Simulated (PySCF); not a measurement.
Species: C₄BF₃N₂.
SMILES: `N#C/C(F)=C(\C#N)B(F)F`

Torsions of this conformer, `[N:1]#[C:2]/[C:3]([F:4])=[C:5](\[C:6]#[N:7])[B:8]([F:9])[F:10]`: C3–C5–B8–F9 180°.

The closed-shell ground state was solved at several levels (PySCF, density fitting, gas phase, non-relativistic). Geometry: GFN2-xTB; no solvent, vibrations or thermal averaging.

```csv
level,basis functions,total energy (Eh),HOMO (eV),LUMO (eV),gap (eV),dipole (D)
PBE0/pcSseg-1,170,-585.6880,-9.29,-3.95,5.34,2.98
CAM-B3LYP/def2-SVPD,209,-585.7393,-10.59,-2.94,7.65,3.06
```

**Question.** Estimate the row for B3LYP/pcJ-1, a basis of 270 functions; the other rows only guide the guess.

**Answer.** Total energy -586.3744 Eh, HOMO -9.04 eV, LUMO -4.12 eV, gap 4.92 eV, dipole 2.97 D.

**Question.** Over all these levels, which gives the widest orbital gap and which the narrowest?

**Answer.** CAM-B3LYP/def2-SVPD (range-separated hybrid) has the widest, 7.65 eV, and B3LYP/pcJ-1 (global hybrid, 20 % exact exchange) the narrowest, 4.92 eV. Functional and basis both differ between the two, so the spread mixes both effects.

**Question.** How far do the dipole and the HOMO energy spread over the levels?

**Answer.** The dipole runs from 2.97 to 3.06 D (mean 3.00 D) and the HOMO from -10.59 to -9.04 eV.

Wall-clock times with 10 atoms in the input: PBE0/pcSseg-1 NMR shielding, 46 s; TDDFT CAM-B3LYP/def2-SVPD, 83 s; B3LYP/pcJ-1 indirect spin-spin coupling, 1.8 min. They ran on one thread of Arm Neoverse N1. The times give a sense of scale, and aren't a controlled comparison. The hosts were shared with other jobs, which can slow a run.
